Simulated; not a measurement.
Born–Oppenheimer molecular dynamics of ClH$_{3}$Sn (5 atoms, charge 0, multiplicity 1). It starts at the highest image of a converged band, a first-order saddle point between two minima.

Method: RKS CAM-B3LYP-D4/def2-SVP.

| Property | Result |
| --- | --- |
| ensemble | NVE (velocity Verlet) |
| time step | 0.5 fs |
| steps asked | 200 |
| starting velocities drawn for | 300 K |
| seed | 2589 |

Frames 5 fs apart, positions in Å, forces in eV/Å.

Velocities at 25 fs (Å/ps):

```
Sn -0.69 -0.14 -2.05
Cl 2.34 0.11 3.01
H 18.41 -0.30 82.17
H -18.35 -9.41 22.63
H -1.04 21.94 30.44
```

```xyz
5
Properties=species:S:1:pos:R:3:forces:R:3 time_fs=25 energy_less_start_eV=-0.432 T=1414
Sn 0.240 -0.004 -0.454 -1.04 -0.44 -1.05
Cl 1.323 0.008 2.029 1.75 0.08 -0.48
H 2.358 0.159 1.148 -1.29 -0.21 1.42
H -0.827 1.219 0.185 -0.08 0.35 0.01
H -1.165 -1.178 -0.301 0.65 0.23 0.11
5
Properties=species:S:1:pos:R:3:forces:R:3 time_fs=30 energy_less_start_eV=-0.555 T=1731
Sn 0.236 -0.005 -0.465 -0.76 0.68 -0.47
Cl 1.335 0.008 2.046 -1.49 -0.33 1.29
H 2.478 0.158 1.588 1.72 0.20 -0.63
H -0.902 1.198 0.285 0.49 0.02 -0.31
H -1.112 -1.070 -0.139 0.03 -0.57 0.13
5
Properties=species:S:1:pos:R:3:forces:R:3 time_fs=35 energy_less_start_eV=-0.456 T=1479
Sn 0.230 -0.004 -0.477 -0.51 0.61 -0.29
Cl 1.345 0.007 2.070 2.77 0.25 0.39
H 2.740 0.170 1.951 -2.72 -0.35 0.08
H -0.874 1.193 0.318 0.44 0.09 -0.30
H -1.037 -1.082 0.055 0.02 -0.60 0.12
5
Properties=species:S:1:pos:R:3:forces:R:3 time_fs=40 energy_less_start_eV=-0.550 T=1721
Sn 0.223 -0.003 -0.490 -0.47 -0.66 -0.21
Cl 1.368 0.007 2.097 -2.68 -0.31 0.22
H 2.562 0.124 2.324 2.70 0.25 0.21
H -0.752 1.215 0.287 -0.11 0.42 0.07
H -0.945 -1.218 0.267 0.56 0.29 -0.29
5
Properties=species:S:1:pos:R:3:forces:R:3 time_fs=45 energy_less_start_eV=-0.472 T=1518
Sn 0.215 -0.003 -0.503 -0.17 -0.65 -0.15
Cl 1.384 0.006 2.127 1.90 0.10 1.57
H 2.637 0.100 2.693 -1.88 -0.12 -1.20
H -0.645 1.323 0.266 -0.17 0.09 0.12
H -0.737 -1.298 0.417 0.31 0.58 -0.34
5
Properties=species:S:1:pos:R:3:forces:R:3 time_fs=50 energy_less_start_eV=-0.478 T=1529
Sn 0.206 -0.004 -0.517 0.23 0.58 -0.51
Cl 1.407 0.005 2.165 -0.74 -0.10 0.20
H 2.471 0.064 2.848 0.88 0.11 0.19
H -0.573 1.444 0.267 0.03 -0.57 -0.08
H -0.463 -1.257 0.499 -0.40 -0.02 0.20
5
Properties=species:S:1:pos:R:3:forces:R:3 time_fs=55 energy_less_start_eV=-0.394 T=1313
Sn 0.198 -0.003 -0.531 0.36 0.46 -0.75
Cl 1.427 0.003 2.205 0.62 -0.04 1.09
H 2.448 0.049 3.033 -0.37 0.09 -0.66
H -0.503 1.448 0.256 -0.09 -0.37 0.06
H -0.271 -1.211 0.620 -0.52 -0.13 0.25
5
Properties=species:S:1:pos:R:3:forces:R:3 time_fs=60 energy_less_start_eV=-0.335 T=1163
Sn 0.191 -0.003 -0.547 0.31 -0.81 -0.24
Cl 1.448 0.001 2.251 1.09 -0.03 1.45
H 2.449 0.061 3.135 -0.75 0.11 -0.99
H -0.458 1.376 0.265 -0.34 0.35 0.35
H -0.197 -1.182 0.782 -0.30 0.38 -0.57
5
Properties=species:S:1:pos:R:3:forces:R:3 time_fs=65 energy_less_start_eV=-0.375 T=1263
Sn 0.184 -0.003 -0.564 0.03 -0.21 0.21
Cl 1.472 -0.001 2.303 -1.08 -0.22 -0.56
H 2.403 0.110 3.121 1.42 0.30 0.96
H -0.483 1.362 0.340 -0.10 0.07 -0.06
H -0.199 -1.082 0.824 -0.27 0.06 -0.56
5
Properties=species:S:1:pos:R:3:forces:R:3 time_fs=70 energy_less_start_eV=-0.310 T=1101
Sn 0.178 -0.004 -0.580 -0.02 0.93 -0.03
Cl 1.493 -0.004 2.355 1.84 0.27 1.77
H 2.555 0.204 3.220 -1.68 -0.26 -1.58
H -0.532 1.367 0.401 0.18 -0.26 -0.51
H -0.266 -0.978 0.755 -0.33 -0.68 0.34
5
Properties=species:S:1:pos:R:3:forces:R:3 time_fs=75 energy_less_start_eV=-0.400 T=1334
Sn 0.171 -0.003 -0.596 -0.04 0.20 0.36
Cl 1.521 -0.007 2.414 -2.64 -0.85 -1.64
H 2.487 0.278 3.080 2.73 0.85 1.70
H -0.545 1.324 0.355 0.04 0.11 -0.28
H -0.406 -1.010 0.733 -0.09 -0.31 -0.15
5
Properties=species:S:1:pos:R:3:forces:R:3 time_fs=80 energy_less_start_eV=-0.415 T=1372
Sn 0.165 -0.002 -0.611 0.00 -0.85 0.56
Cl 1.542 -0.012 2.470 1.99 0.74 1.13
H 2.699 0.445 3.093 -2.02 -0.77 -1.22
H -0.554 1.312 0.248 -0.25 0.54 0.15
H -0.565 -1.113 0.680 0.28 0.33 -0.62
```

Of the whole run (100 fs, mean temperature of the second half 1443 K): The conserved energy stayed within 0.35 meV per atom of its start (net change -0.3 meV per atom), so the integration is sound. The kinetic energy rose, since the run started high on the potential surface and went downhill. It ends in pieces (ClH + H2Sn), so much of that is their flight and rotation, not heat. A run of 0.1 ps of so small a system gives no equilibrium averages. The orbitals stay closed-shell, which can raise the energy where a bond breaks towards radicals; this wasn't checked here.

Time of the run: 2.1 min on 2 threads of AMD EPYC 9R45 96-Core Processor (Zen 5), with other jobs on the host, peak memory 0.14 GiB.
